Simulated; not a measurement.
Reaction (cleavage of the Al–Al bond): `[BH2][AlH][AlH][CH3]` + `C[SiH2]O` → `[BH2][AlH][O][SiH2]C` + `[CH3][AlH2]`

Program: an electronic-structure code. Geometries: PBE0-D4/def2-TZVP. ΔE: electronic, gas phase. CCSD(T)/CBS is the MP2 limit (def2-TZVPP, def2-QZVPP) plus CCSD(T) − MP2 in def2-TZVPP, frozen cores. This one scheme is used for every species. Functionals use def2-TZVPP. One conformer a species, not always the lowest.

`[BH2][AlH][AlH][CH3]`:

Cartesian coordinates in Å:
```
B -2.877 0.589 0.571
Al -1.439 -0.886 0.148
Al 1.102 -0.458 0.510
C 2.290 0.313 -0.848
H -3.371 0.726 1.658
H -3.219 1.411 -0.237
H -1.921 -2.308 -0.411
H 1.773 -0.807 1.920
H 1.814 0.498 -1.812
H 3.151 -0.344 -1.014
H 2.696 1.265 -0.484
```

`C[SiH2]O`:

Z-matrix (Å, degrees):
```
C
Si 1 1.863
H 1 1.093 2 111.0
H 1 1.094 2 110.2 3 119.8
H 1 1.093 2 111.5 3 -120.7
O 2 1.652 1 112.6 3 57.7
H 2 1.492 1 108.9 3 -179.5
H 2 1.483 1 110.6 3 -59.4
H 6 0.957 2 117.7 1 68.6
```

`[BH2][AlH][O][SiH2]C`:

Cartesian coordinates in Å:
```
B 1.210 -1.116 -2.956
Al 1.511 0.144 -1.276
O 0.482 -0.030 0.051
Si -0.615 -0.394 1.195
C -1.336 1.151 1.941
H 1.753 -2.180 -3.076
H 0.488 -0.823 -3.868
H 2.638 1.259 -1.161
H -1.707 -1.217 0.599
H 0.043 -1.208 2.257
H -2.065 0.896 2.715
H -1.845 1.752 1.183
H -0.556 1.766 2.397
```

`[CH3][AlH2]`:

Cartesian coordinates in Å:
```
C 0.719 -0.497 0.191
Al -0.851 0.593 -0.194
H 0.498 -1.331 0.862
H 1.099 -0.935 -0.740
H 1.539 0.086 0.620
H -2.308 -0.045 -0.166
H -0.697 2.130 -0.572
```

(1) Is it downhill or uphill in electronic energy at CCSD(T)/CBS, and by how much? (Estimate.)

(2) What do these levels give: r2SCAN-D4, B2PLYP, r2SCAN, MP2/def2-TZVPP, CCSD/def2-TZVPP, CCSD/CBS(def2)? (Best estimate.)

Largest T1 diagnostic among the species: 0.013.

Results:

(1) The program gave: Downhill: ΔE = -1.62 eV.

(2) The program gave: r2SCAN-D4 -1.55, B2PLYP -1.69, r2SCAN -1.54, MP2/def2-TZVPP -1.75, CCSD/def2-TZVPP -1.65, CCSD/CBS(def2) -1.66 eV.

In def2-TZVPP, CCSD(T) changes the Hartree–Fock value by +0.23 eV (the triples alone add +0.03 eV) and MP2 changes it by +0.10 eV. The D4 term adds −0.04 eV with B3LYP and −0.02 eV with PBE0; it sums over pairs of atoms, weighted by their polarisabilities, and B3LYP, whose exchange is more repulsive, gets the larger term. From PBE to PBE0 (25 % exact exchange), in def2-TZVPP and without D4, ΔE moves by −0.11 eV.

B3LYP here is the variant with VWN-RPA as its local correlation; programs differ in this.

Wall times of runs on species here (7 to 13 atoms): PBE0-D4/def2-TZVPP single point (4 runs), 1.2 to 4.3 s each on 2 to 4 threads; r2SCAN-D4/def2-TZVPP single point (4 runs), 2.3 to 7.5 s each on 2 to 4 threads; MP2/def2-QZVPP single point (2 runs), 28 to 31 s each on 2 to 4 threads; CCSD(T)/def2-TZVPP single point (4 runs), 6 s to 8.4 min each on 2 to 4 threads; PBE0-D4/def2-TZVP vibrational analysis (3 runs), 36 s to 3.4 min each on 2 threads; CCSD(T)/def2-QZVPP single point (2 runs), 12 s to 6.2 min each on 2 threads, plus one NVIDIA H100 GPU for one of the runs. They ran on Arm Neoverse V1 or Intel Xeon Platinum 8175M (where recorded). Some hosts and some GPUs were shared, so the times are rough. The program was a development build.
